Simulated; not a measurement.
The same ligand exchange along the group F, Cl, Br.

Gas-phase electronic energies from the program, PBE0-D4/def2-TZVP geometries. CCSD(T)/CBS adds triple-zeta CCSD(T) − MP2 to the extrapolated MP2 energy (def2 sets, frozen cores). This one scheme is used for every species. DFT in def2-TZVPP. B3LYP here is the variant with VWN-RPA as its local correlation; programs differ in this. For Br outer-core shells are correlated without core-valence functions, which leaves a few kJ/mol of doubt a bond. Scalar relativity is left out up to krypton. Each species was taken in one conformer, which may not be the lowest.

```csv
reaction,B3LYP-D4 (kJ/mol),CCSD(T)/CBS(def2) (kJ/mol)
`C=N[SiH2]F` + H₂S → `C=N[SiH2]S` + H–F,89,83
`C=N[SiH2]Cl` + H₂S → `C=N[SiH2]S` + HCl,50,48
`C=N[SiH2]Br` + H₂S → `C=N[SiH2]S` + HBr,33,36
```

Largest T1 diagnostic: 0.013, for `C=N[SiH2]F`.

Wall times of runs on species here: PBE0-D4/def2-TZVP vibrational analysis (8 runs), 1.2 s to 2 min each. They ran on 2 to 4 threads of various AMD EPYC, Arm Neoverse and Intel Xeon processors (where recorded). Some shared hosts; development build.
